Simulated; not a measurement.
CH$_{8}$FNSi$_{2}$, SMILES `F[SiH2]NC[SiH3]`, relaxed with RKS PBE0-D4/def2-TZVP from a PBE-D4/def2-SVP geometry. The force threshold is 0.005 eV/Å; the program also tests the step.

Charge 0, multiplicity 1.

Start:

```xyz
13

F    -0.345   -1.623   -2.276
Si   -1.191   -1.071   -0.974
N    -0.303   -1.045    0.504
C     0.748   -0.124    0.922
Si    0.704    1.633    0.170
H    -1.610    0.325   -1.321
H    -2.331   -2.021   -0.767
H    -0.309   -1.918    1.039
H     1.776   -0.516    0.720
H     0.703    0.037    2.025
H    -0.591    2.334    0.474
H     1.841    2.389    0.802
H     0.910    1.600   -1.319
```

```
step  energy (eV)  largest force (eV/Å)  largest move (Å)
   1  -21122.0974                 1.180             0.000
   2  -21122.1608                 0.712             0.039
   3  -21122.1768                 0.076             0.026
   4  -21122.1772                 0.041             0.007
   5  -21122.1773                 0.020             0.003
   6  -21122.1774                 0.011             0.005
   7  -21122.1774                 0.003             0.006
   8  -21122.1774                 0.003             0.005
```

End:

```xyz
13

F    -0.331   -1.568   -2.227
Si   -1.171   -1.062   -0.957
N    -0.306   -1.041    0.502
C     0.739   -0.120    0.913
Si    0.695    1.614    0.161
H    -1.591    0.317   -1.292
H    -2.291   -2.013   -0.788
H    -0.313   -1.893    1.042
H     1.743   -0.520    0.711
H     0.689    0.037    1.998
H    -0.575    2.315    0.477
H     1.832    2.353    0.773
H     0.881    1.579   -1.313
```

Run time 19 s (4 threads of an Intel Xeon 6975P-C on a shared host); peak host memory 0.63 GiB.
